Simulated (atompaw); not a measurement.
Logarithmic derivatives: Zr, PAW (atompaw)

Zr (Z = 40), PAW, made with atompaw 4.2.0.5 (PBEsol, scalar-relativistic). Core [Ar] 3d10, reference 4s2 4p6 4d2 5s0 5p0 (charge +2). Waves: 4s (bound); 5s (bound, empty); 4p (bound); 5p (bound, empty); 4d (bound); 4d channel at 0.05 Ry. Local part: vpsmatchnc scheme with l = 3 at 1 Ry, radius 2.45 bohr. Core correction: smooth core density matched at 1.60 bohr. Augmentation charge: besselshape compensation charge, radius 2.45 bohr; PAW radius 2.65 bohr; waves and projectors: bloechl.

The phase is arctan(r·u′/u) with u = r·R(r), unwrapped; energies in Ry, scanned from -7 to 5 Ry. A pole is an energy at which the radial function vanishes at the test radius. The pseudo phase is shifted by a multiple of π to meet the all-electron one at the reference energy, and phase errors are pseudo minus all-electron; the curves can meet again beyond the range given. Levels narrower than the energy grid can be missing from the lists of poles.

| channel | radius (bohr) | reference energy (Ry) | poles, all-electron | poles, pseudo | unbroken range about the reference energy with phases within 0.05 rad | phase error 1 Ry above the reference energy (rad) |
| --- | --- | --- | --- | --- | --- | --- |
| s | 2.65 | -1.17 | -5.00, 1.90 | -5.00, 0.28, 3.17 | below -0.5 | -0.088 |
| p | 2.65 | -0.84 | -3.29, 3.12 | -3.29, 2.53 | below 2.6 | -0.024 |
| d | 2.65 | -1.27 | -0.65 | -0.65 | the whole range | -0.000 |

Phases in the s channel:

| E (Ry) | all-electron | pseudo |
| --- | --- | --- |
| -7.00 | 1.394 | 1.393 |
| -6.76 | 1.388 | 1.387 |
| -6.52 | 1.382 | 1.380 |
| -6.28 | 1.373 | 1.371 |
| -6.04 | 1.363 | 1.361 |
| -5.80 | 1.348 | 1.345 |
| -5.56 | 1.322 | 1.319 |
| -5.32 | 1.246 | 1.242 |
| -5.08 | -1.254 | -1.254 |
| -4.84 | -1.695 | -1.697 |
| -4.60 | -1.744 | -1.746 |
| -4.36 | -1.769 | -1.772 |
| -4.12 | -1.788 | -1.791 |
| -3.88 | -1.805 | -1.808 |
| -3.64 | -1.823 | -1.827 |
| -3.40 | -1.842 | -1.846 |
| -3.16 | -1.864 | -1.869 |
| -2.92 | -1.890 | -1.896 |
| -2.68 | -1.922 | -1.928 |
| -2.44 | -1.963 | -1.969 |
| -2.20 | -2.016 | -2.022 |
| -1.96 | -2.090 | -2.096 |
| -1.72 | -2.197 | -2.203 |
| -1.48 | -2.366 | -2.369 |
| -1.24 | -2.645 | -2.646 |
| -1.00 | -3.088 | -3.091 |
| -0.76 | -3.602 | -3.625 |
| -0.52 | -3.986 | -4.034 |
| -0.28 | -4.219 | -4.293 |
| -0.04 | -4.362 | -4.472 |
| 0.20 | -4.457 | -4.640 |
| 0.44 | -4.523 | -4.967 |
| 0.68 | -4.572 | -6.830 |
| 0.92 | -4.611 | -7.465 |
| 1.16 | -4.642 | -7.606 |
| 1.40 | -4.668 | -7.675 |
| 1.64 | -4.691 | -7.720 |
| 1.88 | -4.711 | -7.753 |
| 2.12 | -4.729 | -7.778 |
| 2.36 | -4.746 | -7.800 |
| 2.60 | -4.763 | -7.818 |
| 2.84 | -4.779 | -7.834 |
| 3.08 | -4.796 | -7.849 |
| 3.32 | -4.813 | -7.862 |
| 3.56 | -4.832 | -7.875 |
| 3.80 | -4.852 | -7.888 |
| 4.04 | -4.875 | -7.900 |
| 4.28 | -4.901 | -7.912 |
| 4.52 | -4.933 | -7.925 |
| 4.76 | -4.972 | -7.938 |
| 5.00 | -5.024 | -7.951 |

Run time: the atompaw run behind this took 1.9 s of wall time on one thread (processor not recorded).
